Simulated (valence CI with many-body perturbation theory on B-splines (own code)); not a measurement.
## Missing levels of Rg XCIX

Level of theory: valence CI with perturbative core correlation (CI+MBPT): three valence electrons over a frozen Dirac-Fock core [Ne], a basis of 11 s, 11 p, 10 d, 8 f, 5 g, 2 h functions for each j, with the one-electron correlation potential Σ1, the two-electron term Σ2, the three-electron term Σ3, Breit, model QED; selected CI, second order for the rest, scaled by the run's own slope (own B-spline code, finite nucleus).

The last digits are not significant, and no measured levels were compared; by estimate large intervals hold to a few tenths of a per cent, small ones and those within an open d or f shell to about a per cent. The start configuration was taken from a lighter ion of the sequence.

```
                     Level  E (× 10³ cm⁻¹)
        (3s^2 3p1/2) J=1/2            0.00
        (3s 3p1/2^2) J=1/2               ?
        (3s^2 3p3/2) J=3/2           23195
(3s 3p1/2 3p3/2) J=3/2 [a]           25354
    (3s 3p1/2 3p3/2) J=5/2           25611
(3s 3p1/2 3p3/2) J=3/2 [b]               ?
    (3s 3p1/2 3p3/2) J=1/2               ?
        (3s^2 3d3/2) J=3/2           26476
(3s 3p1/2 3d3/2) J=3/2 [a]           28166
    (3s 3p1/2 3d3/2) J=5/2           28449
     (3p1/2^2 3p3/2) J=3/2               ?
    (3s 3p1/2 3d3/2) J=1/2               ?
(3s 3p1/2 3d3/2) J=3/2 [b]           29082
        (3s^2 3d5/2) J=5/2           30498
     (3p1/2^2 3d3/2) J=3/2           31324
(3s 3p1/2 3d5/2) J=5/2 [a]           32704
    (3s 3p1/2 3d5/2) J=7/2           32925
(3s 3p1/2 3d5/2) J=5/2 [b]           33074
    (3s 3p1/2 3d5/2) J=3/2               ?
     (3p1/2^2 3d5/2) J=5/2           35818
```

Levels are named by their leading jj configuration (3d3/2^4 stands for four electrons in 3d with j = 3/2), which in mixed levels can hold well under half, so a name can repeat and another be missing. Letters in brackets count levels of one name in rising energy.

The levels stand in rising order. What does the calculation give for the missing energies?

(3s 3p1/2^2) J=1/2 2625.5; (3s 3p1/2 3p3/2) J=3/2 [b] 25801; (3s 3p1/2 3p3/2) J=1/2 26024; (3p1/2^2 3p3/2) J=3/2 28482; (3s 3p1/2 3d3/2) J=1/2 28872; (3s 3p1/2 3d5/2) J=3/2 33105.

The calculation behind this needed 76 s of wall time on one thread of Arm Neoverse V1. The host was shared with other jobs, which can slow a run.
